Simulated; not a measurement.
Starting geometry of a relaxation: Al2(mu-H)2(OH)4 (drawn with bonds 1 Al–Al, 2 Al–H, 4 Al–O, 4 H–O, each bridging H joined only to its nearer Al), torsions set: O4-Al1-Al2-O9 = -60 deg.

```xyz
12

Al     1.2680    -0.0820    -0.0552
Al    -1.2728     0.1042     0.0054
H     -0.0869     0.8429     0.8931
O      2.0278     0.0136     1.3905
H      2.4061     0.0940     2.2526
O      1.9359     0.0189    -1.5460
H      2.2110     0.0243    -2.4482
H      0.0739    -1.2251    -0.0268
O     -2.0633    -1.0285     0.8816
H     -2.4007    -1.7134     1.4375
O     -1.9129     1.1526    -1.0760
H     -2.1862     1.7986    -1.7085
```
Charge 0, spin multiplicity 1.

**Question.** Does this structure survive relaxation with PBE/def2-TZVP, restricted as run, and what comes out?

**Answer.** After 31 energy evaluations the energy has fallen by 36.7 kcal/mol and the doubly H-bridged structure survives. The two lopsided bridges become nearly symmetric as their long sides shorten: Al1–H3 (1.89 → 1.74 Å), Al2–H8 (1.89 → 1.73 Å). The end point (Ci): minimum.

Final geometry:
Bond lengths (Å): Al1–Al2 2.580, Al1–H3 1.735, Al1–O4 1.709, Al1–O6 1.708, Al1–H8 1.765, Al2–H3 1.765, Al2–H8 1.735, Al2–O9 1.707, Al2–O11 1.709, O4–H5 0.966, O6–H7 0.966, O9–H10 0.966, O11–H12 0.966; angles (°): Al2–Al1–H3 43.0, Al2–Al1–O4 113.5, Al2–Al1–O6 123.3, Al2–Al1–H8 42.1, H3–Al1–O4 104.7, H3–Al1–O6 116.3, H3–Al1–H8 85.0, O4–Al1–O6 123.2, O4–Al1–H8 109.4, O6–Al1–H8 111.6, Al1–Al2–H3 42.1, Al1–Al2–H8 43.0, Al1–Al2–O9 123.4, Al1–Al2–O11 113.4, H3–Al2–H8 85.0, H3–Al2–O9 111.6, H3–Al2–O11 109.4, H8–Al2–O9 116.3, H8–Al2–O11 104.6, O9–Al2–O11 123.2, Al1–H3–Al2 95.0, Al1–O4–H5 121.9, Al1–O6–H7 122.6, Al1–H8–Al2 95.0, Al2–O9–H10 122.7, Al2–O11–H12 121.9.

Another start of this set ends 15.5 kcal/mol lower at this level (bonds 1 Al–Al, 3 Al–H, 5 Al–O, 4 H–O; C1). Bonds are judged by distance (1.2 times the sum of covalent radii, 1.32 for bridging hydrogen, 1.5 where pieces are held stiffly; atoms across a flat four-ring of two O, N, S or halogen bridges, and doubly bridged s-block atoms, are not joined).
